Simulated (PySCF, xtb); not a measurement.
C4H8BN, SMILES B1(C)[C@@H](N=C1)C.

The structure is a stationary point at PBE0-D3(BJ)/def2-SVP. The structure was generated by enumeration; whether it is a known compound was not checked.

The numbers are results of IEF-PCM-B3LYP/def2-SVP (PySCF), not measurements.

The values are the electrostatic part of the solvation free energy, E(continuum) − E(gas) at the gas-phase geometry, in a cavity of scaled van der Waals radii (PySCF's table); cavitation and dispersion terms are not included. In vacuum the orbital gap is 5.32 eV. The dipole moment in vacuum is 1.21 D.

Q: Estimate the values in water (ε = 78.36), diethylether (ε = 4.24), acetone (ε = 20.49). (Estimate from the structure and the level; the computed values follow.)

A: 
```json
[
 {"solvent": "water", "ε": "78.36", "ΔG(elec) (kcal/mol)": "-2.6", "dipole (D)": "1.65", "gap (eV)": "5.38"},
 {"solvent": "diethylether", "ε": "4.24", "ΔG(elec) (kcal/mol)": "-1.8", "dipole (D)": "1.49", "gap (eV)": "5.36"},
 {"solvent": "acetone", "ε": "20.49", "ΔG(elec) (kcal/mol)": "-2.5", "dipole (D)": "1.62", "gap (eV)": "5.38"}
]
```

For comparison, GFN2-xTB/ALPB(water) (xtb, at the GFN2-xTB geometry, all terms of that model) gives -2.6 kcal/mol.
